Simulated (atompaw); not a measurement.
**Building the PAW (atompaw) potential for cobalt (Co) (PBE, scalar-relativistic).**

atompaw 4.2.0.5 input, output lines left out:

```
Co 27
GGA-PBE scalarrelativistic loggrid 1500 logderivrange -10 5 376
4 4 3 0 0 0
4 0 0
4 1 0
3 2 6
0 0 0
c
c
c
v
c
v
v
v
3
2.20 1.70 1.75 1.25
y
-2.05
n
n
y
-2.7
n
y
0.05
n
custom rrkj gramschmidtortho sinc
bessel
2.20
2.20
0.80
2.20
1.40
1.40
2.20
```

Estimate the cutoffs (Ry, on a coarse ladder) from which the occupation-weighted sum of valence levels, in a spherical-Bessel basis at the reference potential, stays within 10 and 1 mRy of its value at 400 Ry.

120 Ry and 230 Ry.

Does the potential have ghost states?

No extra level below or beside the all-electron valence levels (s, p, d, f tested).

Is the overlap operator S = 1 + Σ q|β⟩⟨β| positive definite (Bessel basis up to 400 Ry)?

Yes: its lowest eigenvalue is 0.40 (s channel).

Which valence shell sets the plane-wave cutoff?

3p: its level needs 140 Ry to come within 1 mRy, against 60 Ry for 3d.

The atompaw run behind this took 1.8 s on one thread (processor not recorded).
